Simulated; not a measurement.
All-electron atom: Np20+ in [Xe] 4f14 5d5. All-electron calculation, scalar-relativistic Kohn-Sham, PBE, spin-polarised, spherical densities, finite nucleus; open shells are filled with parallel spins first (spin-orbit coupling, left out, can overturn this in heavy ions); Fermi nuclear charge, rms radius 5.7436 fm. Program: a radial shooting solver on a logarithmic mesh with Libxc functionals.

Radial electron density D(r) = 4 pi r^2 rho(r):

r (bohr),D(r) (e/bohr),spin D(r)
0.001429,36.40,-0.000586
0.001875,49.92,-0.000788
0.002481,67.16,-0.00103
0.003283,87.06,-0.00129
0.004343,107.5,-0.00152
0.005701,124.3,-0.00166
0.007543,134.0,-0.00164
0.009981,132.8,-0.00128
0.01321,123.7,0.000329
0.01747,118.3,0.00748
0.02293,130.6,0.0345
0.03035,161.2,0.125
0.04015,182.9,0.366
0.05312,169.0,0.841
0.06973,145.4,1.40
0.09226,158.9,1.50
0.1221,175.6,0.587
0.1615,134.8,0.0124
0.212,108.0,1.74
0.2805,126.2,3.01
0.3712,97.57,0.475
0.4911,49.16,1.58
0.6446,33.89,8.04
0.8529,19.00,8.10
1.128,4.427,2.59
1.493,0.3381,0.250
1.96,0.007216,0.00625

D(r) has 4 maxima, at r = 0.00844, 0.0415, 0.117, 0.287 bohr, and minima at 0.0169, 0.0737, 0.207 bohr, inside which lie 1.83, 10.83, 30.24 electrons.

Time and hardware: the run behind this needed 0.26 s of wall time on one thread (processor not recorded).
